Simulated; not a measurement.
Relaxation of C2H9GaN (13 atoms, charge 0, multiplicity 2), to a largest force component of 0.03 eV/Å in at most 50 steps.

Method: UKS PBE/def2-SVP.

```xyz
13
Properties=species:S:1:pos:R:3:forces:R:3
Ga 0.027 0.015 -0.071 0.00 0.00 -0.31
H 0.028 0.026 1.507 0.02 -0.01 0.39
C 1.749 0.029 -1.054 0.02 0.00 0.04
H 2.116 -1.015 -1.162 -0.02 0.00 0.00
H 1.645 0.456 -2.071 0.00 -0.01 0.00
H 2.528 0.586 -0.498 0.02 0.02 0.00
C -1.725 -0.001 -1.005 0.00 0.02 0.03
H -2.315 -0.894 -0.712 0.00 -0.02 -0.01
H -2.315 0.883 -0.683 -0.02 0.01 -0.02
H -1.627 0.019 -2.108 -0.01 -0.01 0.00
N 0.314 -0.302 3.722 0.10 -0.09 -0.12
H -0.704 -0.543 3.741 0.00 0.11 0.00
H 0.280 0.741 3.784 -0.11 -0.01 0.00
```

**Question.** Where does it end, and by what steps?

**Answer.** The forces met the threshold. The force dipped under the threshold on the way, but the program's further checks kept it going. After 38 steps the energy has fallen by 2.124 eV; N11 moved furthest, 1.72 Å. Parted: Ga1–H2 (1.58 → 2.80 Å). Joined: Ga1–N11 (3.82 → 2.25 Å), H2–N11 (2.26 → 1.03 Å).

```json
{"step": "0", "energy less start (eV)": "0.0000", "largest force component (eV/Å)": "0.385", "accepted": "yes"}
{"step": "2", "energy less start (eV)": "-0.0853", "largest force component (eV/Å)": "0.643", "accepted": "yes"}
{"step": "4", "energy less start (eV)": "-0.3938", "largest force component (eV/Å)": "1.692", "accepted": "yes"}
{"step": "6", "energy less start (eV)": "-0.9147", "largest force component (eV/Å)": "5.318", "accepted": "no"}
{"step": "8", "energy less start (eV)": "-1.2225", "largest force component (eV/Å)": "0.741", "accepted": "yes"}
{"step": "10", "energy less start (eV)": "-1.3357", "largest force component (eV/Å)": "0.254", "accepted": "yes"}
{"step": "12", "energy less start (eV)": "-1.3658", "largest force component (eV/Å)": "0.759", "accepted": "yes"}
{"step": "14", "energy less start (eV)": "-1.4104", "largest force component (eV/Å)": "0.218", "accepted": "yes"}
{"step": "16", "energy less start (eV)": "-1.4579", "largest force component (eV/Å)": "0.754", "accepted": "yes"}
{"step": "18", "energy less start (eV)": "-1.5343", "largest force component (eV/Å)": "0.517", "accepted": "yes"}
{"step": "20", "energy less start (eV)": "-1.5891", "largest force component (eV/Å)": "0.439", "accepted": "yes"}
{"step": "22", "energy less start (eV)": "-1.6132", "largest force component (eV/Å)": "0.093", "accepted": "yes"}
{"step": "24", "energy less start (eV)": "-1.6184", "largest force component (eV/Å)": "0.047", "accepted": "yes"}
{"step": "26", "energy less start (eV)": "-1.6201", "largest force component (eV/Å)": "0.336", "accepted": "no"}
{"step": "28", "energy less start (eV)": "-1.6282", "largest force component (eV/Å)": "0.275", "accepted": "yes"}
{"step": "30", "energy less start (eV)": "-1.9189", "largest force component (eV/Å)": "0.945", "accepted": "yes"}
{"step": "32", "energy less start (eV)": "-2.1195", "largest force component (eV/Å)": "0.126", "accepted": "yes"}
{"step": "34", "energy less start (eV)": "-2.1214", "largest force component (eV/Å)": "0.120", "accepted": "no"}
{"step": "36", "energy less start (eV)": "-2.1231", "largest force component (eV/Å)": "0.028", "accepted": "yes"}
{"step": "38", "energy less start (eV)": "-2.1237", "largest force component (eV/Å)": "0.019", "accepted": "yes"}
```

```xyz
13
Properties=species:S:1:pos:R:3
Ga -0.002 0.888 -0.039
H 0.717 -0.648 2.195
C 1.720 0.017 -0.659
H 1.651 -1.090 -0.571
H 1.899 0.257 -1.727
H 2.606 0.365 -0.089
C -1.737 0.016 -0.622
H -1.662 -1.093 -0.552
H -2.607 0.352 -0.021
H -1.951 0.272 -1.681
N 0.019 0.101 2.072
H -0.899 -0.281 2.337
H 0.248 0.845 2.744
```

Whether the end is a true minimum wasn't checked by a vibrational analysis.

The run took 67 s on 4 threads of Arm Neoverse V2 (shared host), peak memory 0.21 GiB.
